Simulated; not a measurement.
The mendelevium ion Md2+ inside a hard spherical wall (all orbitals vanish at R), configuration held at [Rn] 5f13 and not refilled when levels cross. All-electron calculation, scalar-relativistic Kohn-Sham, PBEsol, spin-polarised, spherical densities, finite nucleus; open shells are filled with parallel spins first (spin-orbit coupling, left out, can overturn this in heavy ions); Fermi nuclear charge, rms radius 5.89 fm (estimated from 0.836 A^(1/3) + 0.57 fm). Program: a radial shooting solver on a logarithmic mesh with Libxc functionals. Eigenvalues in eV for spin up, with the zero of energy where the potential of the charges vanishes at infinity; a dash marks a level that is unbound or too diffuse for the functional's potential to be trusted. A positive occupied level is held by the wall or, in an anion where self-interaction has pushed it up, behind a barrier. The pressure on the wall is -dE/dV.

| R (bohr) | E (hartree) | kinetic (hartree) | e(5d) | e(6s) | e(6p) | e(5f) | e(7s, empty) | e(6d, empty) | pressure (GPa) |
|---|---|---|---|---|---|---|---|---|---|
| free | -35599.5168 | 43733.179 | -156.68 | -77.060 | -40.458 | -20.634 | -15.796 | -12.966 | 0 |
| 15 | -35599.5168 | 43733.179 | -156.68 | -77.060 | -40.458 | -20.634 | -15.796 | -12.966 | < 0.0001 |
| 10 | -35599.5168 | 43733.179 | -156.68 | -77.060 | -40.458 | -20.634 | -15.795 | -12.965 | < 0.0001 |
| 8 | -35599.5168 | 43733.179 | -156.68 | -77.059 | -40.458 | -20.634 | -15.778 | -12.954 | 0.000410 |
| 6 | -35599.5164 | 43733.183 | -156.65 | -77.037 | -40.439 | -20.609 | -15.403 | -12.763 | 0.0637 |
| 3.5 | -35599.3399 | 43734.559 | -153.76 | -74.703 | -38.143 | -17.940 | -2.394 | -6.589 | 86.0 |
| 3 | -35598.8723 | 43737.608 | -149.41 | -71.250 | -34.270 | -13.892 | 12.999 | 0.798 | 439 |
| 2.5 | -35597.0596 | 43747.756 | -138.72 | -62.515 | -23.398 | -3.800 | 50.023 | 18.844 | 2520 |
| 2 | -35589.3552 | 43784.472 | -112.58 | -37.239 | 10.327 | 22.337 | 148.36 | 68.865 | 17600 |
| 1.5 | -35549.6719 | 43947.819 | -42.318 | 60.550 | 139.90 | 100.65 | 455.66 | 237.97 | 179000 |

Run times: 10 timed runs behind this needed 0.36 to 0.49 s of wall time each (median 0.44 s), on one thread (processor not recorded).
